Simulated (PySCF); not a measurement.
PySCF input file for Ga(H)(F)2(NH3) (F2GaH4N), SMILES N.[F][GaH][F] (of its parts, which are bonded in the computed structure), neutral, multiplicity 1, TDDFT-CAM-B3LYP/def2-SVPD. Coordinates come from a ωB97X-D3(BJ)/def2-SVP optimisation.

```python
import numpy as np
from pyscf import gto, scf, dft, tdscf

mol = gto.M(
    atom='''
    Ga    0.26118249    0.34532883   -0.00000000
    H     0.51854218    1.87745116   -0.00000000
    F     0.56567438   -0.61420997    1.46420911
    F     0.56567438   -0.61420998   -1.46420910
    N    -1.78212759   -0.11239263    0.00000000
    H    -2.46377173    0.64665674   -0.00000000
    H    -1.92933661   -0.69338681    0.82872870
    H    -1.92933662   -0.69338680   -0.82872871
    ''',
    basis='def2-SVPD',
    charge=0,
    spin=0,
    symmetry=True,
    max_memory=1600,
    verbose=4,
)
mf = dft.RKS(mol, xc='cam-b3lyp').density_fit(auxbasis='def2-universal-jkfit')
mf.grids.level = 3
mf.conv_tol = 1e-9
mf.max_cycle = 100
mf.kernel()
mf.grids = dft.Grids(mol).set(level=1).build(with_non0tab=True)  # coarser grid for the response kernel
td = tdscf.TDDFT(mf)
td.singlet = True
td.nstates = 10
td.conv_tol = 1e-4
td.positive_eig_threshold = 1e-6
td.kernel(x0=td.get_init_guess(mf, 15))
td.analyze()
tt = tdscf.TDA(mf)
tt.singlet = False
tt.nstates = 4
tt.conv_tol = 1e-4
tt.positive_eig_threshold = 1e-6
tt.kernel(x0=tt.get_init_guess(mf, 9))
tt.analyze(verbose=3)
```

Program output:

```
PySCF version 2.14.0

[INPUT] verbose = 4
[INPUT] num. atoms = 8
[INPUT] num. electrons = 60
[INPUT] charge = 0
[INPUT] spin (= nelec alpha-beta = 2S) = 0
[INPUT] symmetry True subgroup None
[INPUT] Mole.unit = angstrom
[INPUT] Symbol           X                Y                Z      unit          X                Y                Z       unit  Magmom
[INPUT]  1 Ga     0.261182490000   0.345328830000   0.000000000000 AA    0.493563374632   0.652576911616   0.000000000000 Bohr   0.0
[INPUT]  2 H      0.518542180000   1.877451160000   0.000000000000 AA    0.979902704235   3.547868504647   0.000000000000 Bohr   0.0
[INPUT]  3 F      0.565674380000  -0.614209970000   1.464209110000 AA    1.068969653883  -1.160688626277   2.766954206993 Bohr   0.0
[INPUT]  4 F      0.565674380000  -0.614209980000  -1.464209100000 AA    1.068969653883  -1.160688645175  -2.766954188096 Bohr   0.0
[INPUT]  5 N     -1.782127590000  -0.112392630000   0.000000000000 AA   -3.367733064131  -0.212391289120   0.000000000000 Bohr   0.0
[INPUT]  6 H     -2.463771730000   0.646656740000   0.000000000000 AA   -4.655853803146   1.222004135204   0.000000000000 Bohr   0.0
[INPUT]  7 H     -1.929336610000  -0.693386810000   0.828728700000 AA   -3.645917794997  -1.310311169286   1.566070274567 Bohr   0.0
[INPUT]  8 H     -1.929336620000  -0.693386800000  -0.828728710000 AA   -3.645917813894  -1.310311150389  -1.566070293464 Bohr   0.0

nuclear repulsion = 314.670627195153
point group symmetry = Cs
symmetry origin: [3.77945225e-09 1.88972611e-09 2.51963487e-09]
symmetry axis x: [1.00000000e+00 2.97902411e-09 1.99920092e-08]
symmetry axis y: [ 2.97902404e-09 -1.00000000e+00  3.06926305e-09]
symmetry axis z: [-1.99920092e-08  3.06926313e-09  1.00000000e+00]
num. orbitals of irrep A' = 83
num. orbitals of irrep A" = 53
number of shells = 56
number of NR pGTOs = 216
number of NR cGTOs = 136
basis = def2-SVPD
ecp = {}


[settings echo left out]
init E= -2180.77477451121
HOMO (A') = -0.361031857702866  LUMO (A') = -0.0315077905422028  gap/eV = 8.96681
cycle= 1 E= -2181.29937113741  delta_E= -0.525  |g|= 0.946  |ddm|= 3.36
HOMO (A") = -0.251979770186126  LUMO (A') = -0.0055003839104808  gap/eV = 6.70705
cycle= 2 E= -2181.13770237551  delta_E= 0.162  |g|= 1.45  |ddm|= 1.69
HOMO (A') = -0.387549999621988  LUMO (A') = -0.00111582392675702  gap/eV = 10.51541
cycle= 3 E= -2181.45235445147  delta_E= -0.315  |g|= 0.0649  |ddm|= 1.07
HOMO (A') = -0.386334879449445  LUMO (A') = 0.00189896495551301  gap/eV = 10.56438
cycle= 4 E= -2181.45280145931  delta_E= -0.000447  |g|= 0.0419  |ddm|= 0.106
HOMO (A') = -0.3874615856177  LUMO (A') = 0.00378715616835423  gap/eV = 10.64642
cycle= 5 E= -2181.45305174181  delta_E= -0.00025  |g|= 0.00401  |ddm|= 0.0323
HOMO (A') = -0.38731940600943  LUMO (A') = 0.00363288700572051  gap/eV = 10.63835
cycle= 6 E= -2181.45305590973  delta_E= -4.17e-06  |g|= 0.00063  |ddm|= 0.00952
HOMO (A') = -0.387343274512293  LUMO (A') = 0.00363347461965846  gap/eV = 10.63902
cycle= 7 E= -2181.4530560708  delta_E= -1.61e-07  |g|= 0.000278  |ddm|= 0.00233
HOMO (A') = -0.387346566494573  LUMO (A') = 0.00362138766977482  gap/eV = 10.63878
cycle= 8 E= -2181.45305608629  delta_E= -1.55e-08  |g|= 9.65e-05  |ddm|= 0.000382
HOMO (A') = -0.387339210158381  LUMO (A') = 0.00362350593985727  gap/eV = 10.63864
cycle= 9 E= -2181.45305608844  delta_E= -2.14e-09  |g|= 1.5e-05  |ddm|= 0.000156
HOMO (A') = -0.387339796496437  LUMO (A') = 0.00362311164422335  gap/eV = 10.63864
cycle= 10 E= -2181.45305608852  delta_E= -8.09e-11  |g|= 2.94e-06  |ddm|= 4.31e-05
HOMO (A') = -0.387339751004909  LUMO (A') = 0.00362320465967603  gap/eV = 10.63864
Extra cycle  E= -2181.45305608851  delta_E= 2.73e-12  |g|= 3.15e-06  |ddm|= 6.86e-06
converged SCF energy = -2181.45305608851
tot grids = 33024
Overwritten attributes  positive_eig_threshold  of <class 'pyscf.tdscf.rks.TDDFT'>


******** <class 'pyscf.tdscf.rks.TDDFT'> for <class 'pyscf.df.df_jk.DFSymAdaptedRKS'> ********
nstates = 10 singlet
deg_eia_thresh = 1.000e-03
wfnsym = None
conv_tol = 0.0001
eigh lindep = 1e-12
eigh level_shift = 0
eigh max_cycle = 100


Excitation energies (eV)
[8.01018147 8.51514759 8.73696211 8.78116062 8.92586304 9.13203445
 9.31781451 9.34241302 9.39396547 9.601992  ]

** Singlet excitation energies and oscillator strengths **
Excited State   1:   A'      8.01018 eV    154.78 nm  f=0.1256
      28 -> 31        0.10782
      30 -> 31        0.67018
      30 -> 32        0.13841
Excited State   2:   A'      8.51515 eV    145.60 nm  f=0.1222
      28 -> 31        0.18675
      30 -> 32       -0.63438
Excited State   3:   A"      8.73696 eV    141.91 nm  f=0.0091
      27 -> 31        0.14848
      29 -> 31        0.38361
      29 -> 32       -0.22819
      30 -> 33        0.48361
Excited State   4:   A'      8.78116 eV    141.19 nm  f=0.1169
      24 -> 31        0.15198
      28 -> 31        0.61728
      30 -> 31       -0.14910
      30 -> 32        0.16385
Excited State   5:   A"      8.92586 eV    138.90 nm  f=0.0476
      27 -> 31        0.40846
      27 -> 32       -0.17888
      28 -> 33        0.13780
      29 -> 31       -0.40344
      29 -> 32        0.13041
      30 -> 33        0.24914
Excited State   6:   A"      9.13203 eV    135.77 nm  f=0.0649
      27 -> 31        0.35905
      27 -> 32       -0.25035
      29 -> 31        0.33221
      29 -> 32        0.12238
      30 -> 33       -0.36948
Excited State   7:  ???      9.31781 eV    133.06 nm  f=0.2020
      28 -> 32       -0.37970
      30 -> 34       -0.52862
Excited State   8:   A"      9.34241 eV    132.71 nm  f=0.0432
      27 -> 32       -0.30586
      29 -> 31       -0.18838
      29 -> 32       -0.53070
      29 -> 35       -0.14497
      30 -> 33       -0.17499
Excited State   9:  ???      9.39397 eV    131.98 nm  f=0.1205
      24 -> 31        0.12932
      28 -> 32        0.49635
      30 -> 34       -0.41201
Excited State  10:  ???      9.60199 eV    129.12 nm  f=0.0187
      25 -> 32       -0.12015
      27 -> 31        0.36689
      27 -> 32        0.44339
      27 -> 35        0.13417
      28 -> 33       -0.17869
      29 -> 32       -0.20887
      30 -> 33       -0.12409

** Transition electric dipole moments (AU) **
state          X           Y           Z        Dip. S.      Osc.
  1        -0.7735     -0.2049     -0.0000      0.6402      0.1256
  2         0.1252     -0.7550     -0.0000      0.5856      0.1222
  3        -0.0000      0.0000      0.2058      0.0424      0.0091
  4        -0.6951      0.2454     -0.0000      0.5433      0.1169
  5        -0.0000     -0.0000      0.4663      0.2175      0.0476
  6        -0.0000     -0.0000     -0.5384      0.2899      0.0649
  7         0.2449      0.9083     -0.0000      0.8850      0.2020
  8         0.0000      0.0000     -0.4345      0.1888      0.0432
  9         0.5456      0.4751      0.0000      0.5234      0.1205
 10         0.0000     -0.0000     -0.2822      0.0796      0.0187

** Transition velocity dipole moments (imaginary part, AU) **
state          X           Y           Z        Dip. S.      Osc.
  1        -0.2298     -0.0621      0.0000      0.0567      0.1283
  2         0.0374     -0.2398      0.0000      0.0589      0.1254
  3        -0.0000     -0.0000      0.0637      0.0041      0.0084
  4        -0.2280      0.0799      0.0000      0.0584      0.1206
  5         0.0000      0.0000      0.1519      0.0231      0.0469
  6         0.0000     -0.0000     -0.1797      0.0323      0.0642
  7         0.0824      0.3121      0.0000      0.1042      0.2028
  8        -0.0000     -0.0000     -0.1496      0.0224      0.0434
  9         0.1899      0.1590      0.0000      0.0613      0.1184
 10        -0.0000     -0.0000     -0.0964      0.0093      0.0175

** Transition magnetic dipole moments (imaginary part, AU) **
state          X           Y           Z
  1        -0.0000      0.0000     -0.6461
  2         0.0000     -0.0000      1.3223
  3        -1.2592      0.2483      0.0000
  4         0.0000     -0.0000     -0.1747
  5        -0.2984      0.8720     -0.0000
  6         0.6146      0.2304     -0.0000
  7         0.0000     -0.0000      0.3391
  8         0.1526     -0.1771      0.0000
  9         0.0000     -0.0000      0.1139
 10         0.2044     -0.3534      0.0000
Overwritten attributes  positive_eig_threshold  of <class 'pyscf.tdscf.rks.TDA'>


******** <class 'pyscf.tdscf.rks.TDA'> for <class 'pyscf.df.df_jk.DFSymAdaptedRKS'> ********
nstates = 4 triplet
deg_eia_thresh = 1.000e-03
wfnsym = None
conv_tol = 0.0001
eigh lindep = 1e-12
eigh level_shift = 0
eigh max_cycle = 100


Excitation energies (eV)
[7.44978626 7.61096548 8.25975465 8.41563028]

** Triplet excitation energies and oscillator strengths **
Excited State   1:   A'      7.44979 eV    166.43 nm  f=0.0000
Excited State   2:   A'      7.61097 eV    162.90 nm  f=0.0000
Excited State   3:   A"      8.25975 eV    150.11 nm  f=0.0000
Excited State   4:   A'      8.41563 eV    147.33 nm  f=0.0000
```

The run converged.
